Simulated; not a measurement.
Program: an electronic-structure code. Geometries: PBE0-D4/def2-TZVP. ΔE: electronic, gas phase. CCSD(T)/CBS is the MP2 limit (def2-TZVPP, def2-QZVPP) plus CCSD(T) − MP2 in def2-TZVPP, frozen cores. Functionals use def2-TZVPP. For Se outer-core shells are correlated without core-valence functions, which leaves a few kJ/mol of doubt a bond. Scalar relativity is left out up to krypton. Each species was taken in one conformer, which may not be the lowest.

Reaction (redistribution): `[SeH][SiH2][SeH]` + `C[SiH2]C(F)S` → `C[SiH2][SiH2][SeH]` + `FC(S)[SeH]`

```tsv
level	ΔE (kcal/mol)
PBE-D4	21.5
r2SCAN	24.0
CCSD/def2-TZVPP	24.0
SCS-MP2/def2-QZVPP	25.2
```

Question: What does CCSD(T)/CBS give? (An estimate is asked.)

Answer: the program gave: +24.6 kcal/mol. The listed levels differ from it by -3.1, -0.6, -0.6, 0.6 kcal/mol.

Largest T1 diagnostic among the species: 0.012.

In def2-TZVPP, CCSD(T) changes the Hartree–Fock value by −3.0 kcal/mol (the triples alone add −0.5 kcal/mol) and MP2 changes it by −1.4 kcal/mol. From PBE to PBE0 (25 % exact exchange), in def2-TZVPP and without D4, ΔE moves by +1.5 kcal/mol.

CCSD(T)/CBS has its own doubt, a few kJ/mol and more with outer-core shells, so smaller differences from it don't rank the levels.

Wall times of runs on species here (7 to 12 atoms): PBE-D4/def2-TZVPP single point (4 runs), 1.3 to 6.1 s each; PBE0-D4/def2-TZVP vibrational analysis (3 runs), 67 s to 4.3 min each. They ran on 2 to 4 threads of various AMD EPYC, Arm Neoverse and Intel Xeon processors (where recorded). Some hosts were shared, and the program was a development build.
